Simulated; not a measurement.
The protactinium ion Pa2+, configuration [Rn] 5f2 6d1.

Method: Dirac Kohn-Sham, BLYP, spin-unpolarised, spherical densities, finite nucleus; open shells are shared between the two j in proportion to 2j + 1; Fermi nuclear charge, rms radius 5.6995 fm; computed with a radial shooting solver on a logarithmic mesh with Libxc functionals.

Energy parts (hartree):
part                       energy
total                 -27286.9895
kinetic                33182.0943
electron-nucleus      -70159.8064
Hartree                10160.5616
exchange-correlation    -469.8390

Orbitals (lengths in bohr, moments of r in powers of bohr):
1s1/2: occ. 2; eigenvalue (hartree) -4139.847; <1/r> 120.1; small-component weight 1.24e-01
2s1/2: occ. 2; eigenvalue (hartree) -770.3986; <1/r> 30.30; small-component weight 2.92e-02
2p1/2: occ. 2; eigenvalue (hartree) -743.3723; <1/r> 30.28; small-component weight 2.94e-02
2p3/2: occ. 4; eigenvalue (hartree) -610.1240; <1/r> 22.50; small-component weight 2.49e-02
3s1/2: occ. 2; eigenvalue (hartree) -194.0544; <1/r> 11.04; small-component weight 1.00e-02
3p1/2: occ. 2; eigenvalue (hartree) -181.6039; <1/r> 10.96; small-component weight 9.97e-03
3p3/2: occ. 4; eigenvalue (hartree) -150.9959; <1/r> 8.903; small-component weight 8.66e-03
3d3/2: occ. 4; eigenvalue (hartree) -130.9163; <1/r> 8.806; small-component weight 8.56e-03
3d5/2: occ. 6; eigenvalue (hartree) -124.6680; <1/r> 8.387; small-component weight 8.23e-03
4s1/2: occ. 2; eigenvalue (hartree) -49.39421; <1/r> 4.731; small-component weight 3.61e-03
4p1/2: occ. 2; eigenvalue (hartree) -43.77286; <1/r> 4.624; small-component weight 3.51e-03
4p3/2: occ. 4; eigenvalue (hartree) -35.83829; <1/r> 3.916; small-component weight 3.01e-03
4d3/2: occ. 4; eigenvalue (hartree) -26.78543; <1/r> 3.735; small-component weight 2.80e-03
4d5/2: occ. 6; eigenvalue (hartree) -25.32144; <1/r> 3.587; small-component weight 2.68e-03
4f5/2: occ. 6; eigenvalue (hartree) -13.43437; <1/r> 3.315; small-component weight 2.34e-03
4f7/2: occ. 8; eigenvalue (hartree) -13.05702; <1/r> 3.260; small-component weight 2.29e-03
5s1/2: occ. 2; eigenvalue (hartree) -11.22639; <1/r> 2.089; small-component weight 1.14e-03
5p1/2: occ. 2; eigenvalue (hartree) -9.06015; <1/r> 1.978; small-component weight 1.05e-03
5p3/2: occ. 4; eigenvalue (hartree) -7.21163; <1/r> 1.717; small-component weight 8.82e-04
5d3/2: occ. 4; eigenvalue (hartree) -4.02963; <1/r> 1.491; small-component weight 6.92e-04
5d5/2: occ. 6; eigenvalue (hartree) -3.75714; <1/r> 1.437; small-component weight 6.55e-04
5f5/2: occ. 0.857143; eigenvalue (hartree) -0.55763; <1/r> 0.8784; small-component weight 2.67e-04
5f7/2: occ. 1.14286; eigenvalue (hartree) -0.53115; <1/r> 0.8544; small-component weight 2.54e-04
6s1/2: occ. 2; eigenvalue (hartree) -2.13248; <1/r> 0.8794; small-component weight 2.76e-04
6p1/2: occ. 2; eigenvalue (hartree) -1.51171; <1/r> 0.7776; small-component weight 2.20e-04
6p3/2: occ. 4; eigenvalue (hartree) -1.20874; <1/r> 0.6711; small-component weight 1.71e-04
6d3/2: occ. 0.4; eigenvalue (hartree) -0.52574; <1/r> 0.4563; small-component weight 7.88e-05
6d5/2: occ. 0.6; eigenvalue (hartree) -0.50277; <1/r> 0.4379; small-component weight 7.29e-05
7s1/2: occ. 0; eigenvalue (hartree) -0.54062; <1/r> 0.3508; small-component weight 5.13e-05
7p1/2: occ. 0; eigenvalue (hartree) -0.40498; <1/r> 0.2977; small-component weight 3.80e-05
7p3/2: occ. 0; eigenvalue (hartree) -0.35911; <1/r> 0.2689; small-component weight 3.25e-05

The highest occupied level is 6d5/2 at -13.681 eV. The configuration is held as typed, so some empty levels lie below it. Summed over all electrons, <r^2> = 62.92 bohr^2, which gives a Langevin (diamagnetic) susceptibility term of -49.8 x 10^-6 cm^3/mol. The density falls to 0.001 e/bohr^3 at r = 4.13 bohr.

Time and hardware: the run behind this needed 0.31 s of wall time on one thread (processor not recorded).
